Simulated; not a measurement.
One change: `CNC(F)(F)F` becomes `FC(F)(F)B(Cl)Cl`.

PBE0-D4/def2-TZVP geometries, multiplicity 1.

```tsv
property	`CNC(F)(F)F`
size of the dipole moment (ωB97M-V/def2-TZVPP) / D	2.64
LUMO energy (PBE0/def2-TZVPP) / eV	1.06
HOMO energy (B3LYP/def2-TZVPP) / eV	-7.79
LUMO energy (B3LYP/def2-TZVPP) / eV	0.67
HOMO energy (PBE0/def2-TZVPP) / eV	-8.02
HOMO energy (ωB97M-V/def2-TZVPP) / eV	-10.42
```

(1) Give the same properties after the change, and the shifts. (An estimate is asked.)

## Answers

(1) The program gave:
```json
{"property": "size of the dipole moment (ωB97M-V/def2-TZVPP) / D", "`FC(F)(F)B(Cl)Cl`": "1.58", "shift": "-1.06"}
{"property": "LUMO energy (PBE0/def2-TZVPP) / eV", "`FC(F)(F)B(Cl)Cl`": "-2.43", "shift": "-3.49"}
{"property": "HOMO energy (B3LYP/def2-TZVPP) / eV", "`FC(F)(F)B(Cl)Cl`": "-9.50", "shift": "-1.71"}
{"property": "LUMO energy (B3LYP/def2-TZVPP) / eV", "`FC(F)(F)B(Cl)Cl`": "-2.61", "shift": "-3.28"}
{"property": "HOMO energy (PBE0/def2-TZVPP) / eV", "`FC(F)(F)B(Cl)Cl`": "-9.73", "shift": "-1.71"}
{"property": "HOMO energy (ωB97M-V/def2-TZVPP) / eV", "`FC(F)(F)B(Cl)Cl`": "-12.01", "shift": "-1.59"}
```

With PBE0 the HOMO falls by 1.71 eV and the LUMO falls by 3.49 eV, so the gap narrows by about 1.78 eV. PBE moves the HOMO by -1.73 eV and ωB97M-V by -1.59 eV. Dipoles are sizes alone; their direction can turn.

B3LYP here is the variant with VWN-RPA as its local correlation; programs differ in this.

Positive LUMOs are unbound, so they and the gaps depend on the basis.

Wall-clock times of runs on species here (7 to 10 atoms): PBE0-D4/def2-TZVPP single point (2 runs), 3.7 to 4.1 s each; B97M-V/def2-TZVPP single point (2 runs), 7 to 10 s each; wB97M-V/def2-TZVPP single point (2 runs), 11 to 13 s each; PBE0-D4/def2-TZVP relaxation (2 runs), 32 to 40 s each; PBE0-D4/def2-TZVP vibrational analysis (2 runs), 2.5 to 2.9 min each. They ran on 4 threads of Arm Neoverse V1 or Intel Xeon Platinum 8259CL. The hosts were shared, and the program was a development build.
